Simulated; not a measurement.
All-electron atom: Lu I in [Xe] 4f14 5d1 6s2 (the NIST ground configuration). Method: Dirac Kohn-Sham, HCTH/407, spin-unpolarised, spherical densities, point nucleus; open shells are shared between the two j in proportion to 2j + 1; computed with a radial shooting solver on a logarithmic mesh with Libxc functionals.

Radial electron density D(r) = 4 pi r^2 rho(r):

r (bohr),D(r) (e/bohr)
0.001583,13.21
0.001858,16.70
0.002198,21.21
0.002579,26.41
0.003027,32.58
0.003552,39.75
0.004168,47.88
0.004931,57.28
0.005787,66.74
0.006791,76.19
0.007969,84.98
0.009427,92.61
0.01106,97.53
0.01298,99.55
0.01523,98.54
0.01788,95.16
0.02115,90.74
0.02482,88.11
0.02912,89.44
0.03418,96.08
0.04043,107.9
0.04744,120.0
0.05568,127.8
0.06534,126.9
0.07667,117.5
0.0907,104.8
0.1064,98.79
0.1249,103.2
0.1466,113.1
0.1734,116.0
0.2035,103.1
0.2388,79.91
0.2802,61.22
0.3288,57.45
0.389,64.59
0.4565,68.08
0.5357,60.59
0.6286,45.70
0.7436,30.82
0.8727,21.70
1.024,16.52
1.202,12.77
1.41,9.138
1.668,5.676
1.958,3.290
2.297,1.939
2.696,1.318
3.189,1.006
3.743,0.7654
4.392,0.5124
5.154,0.2959
6.048,0.1513
7.155,0.06380
8.396,0.02112
9.853,0.005048
11.56,0.0009430
13.68,0.0001331

D(r) has 4 maxima, at r = 0.0133, 0.0594, 0.165, 0.446 bohr, and minima at 0.0258, 0.107, 0.316 bohr, inside which lie 2.02, 11.10, 29.83 electrons.

Cost: the run behind this needed 0.34 s on one thread (processor not recorded).
